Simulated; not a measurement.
Reactions of CH4BrFGe (`[CH3][GeH]([F])[Br]`).

Program: an electronic-structure code. Geometries: PBE0-D4/def2-TZVP. ΔE: electronic, gas phase. CCSD(T)/CBS is the MP2 limit (def2-TZVPP, def2-QZVPP) plus CCSD(T) − MP2 in def2-TZVPP, frozen cores. This one scheme is used for every species, atoms too. Functionals use def2-TZVPP. Open shells (•) are unrestricted, without spin–orbit coupling. Spin–orbit coupling would lower the free atoms: a little for F. def2 core potentials past Kr. Bonds to Br, Ge, In are less sure, by a few kJ/mol each and by 10 to 20 or more in all where they break to atoms, as the def2 sets lack core-valence functions. Scalar relativity is left out up to krypton. Each species was taken in one conformer, which may not be the lowest.

```tsv
reaction	ωB97X-V (kJ/mol)	B2PLYP (kJ/mol)	CCSD(T)/CBS(def2) (kJ/mol)
`[CH3][GeH]([F])[Br]` + H₂ → `[CH3][GeH2][F]` + HBr	72	71	74
`[CH3][GeH]([F])[Br]` + `[OH][InH][OH]` → `[CH3][GeH]([OH])[F]` + `[OH][InH][Br]`	-61	-61	-60
`[CH3][GeH]([F])[Br]` + HCl → `[F][GeH]([Cl])[Br]` + CH₄	-74	-76	-69
`[CH3][GeH]([F])[Br]` + CH₄ → `[CH3][GeH]([CH3])[Br]` + H–F	84	86	71
`[CH3][GeH]([F])[Br]` + `C[SiH](F)[GeH3]` → `[CH3][GeH]([F])[GeH3]` + `C[SiH](F)Br`	-29	-31	-34
`[CH3][GeH]([F])[Br]` → F• + `[CH3][GeH][Br]`•	550	539	557
`[CH3][GeH]([F])[Br]` + SiH₄ → `[CH3][GeH]([F])[SiH3]` + HBr	83	86	81
`[CH3][GeH]([F])[Br]` + `B[NH][AlH][O]C` → `B[NH][GeH]([CH3])[F]` + `C[O][AlH][Br]`	-28	-30	-30
`[CH3][GeH]([F])[Br]` + `[SiH3]C=S` → `[F][GeH2][Br]` + `CC([SiH3])=S`	25	27	30
`[CH3][GeH]([F])[Br]` + `O[SiH](Cl)[SiH2]F` → `[CH3][GeH]([F])[SiH2]F` + `O[SiH](Cl)Br`	-22	-23	-27
```

Largest T1 diagnostic: 0.017, for `[OH][InH][OH]`.

Wall-clock times of runs on species here (2 to 12 atoms): PBE0-D4/def2-TZVPP single point (27 runs), 0.05 to 7 s each; PBE0-D4/def2-TZVP vibrational analysis (23 runs), 0.15 s to 4.8 min each. They ran on 2 to 4 threads of various AMD EPYC, Arm Neoverse and Intel Xeon processors (where recorded). Some hosts were shared, and the program was a development build.
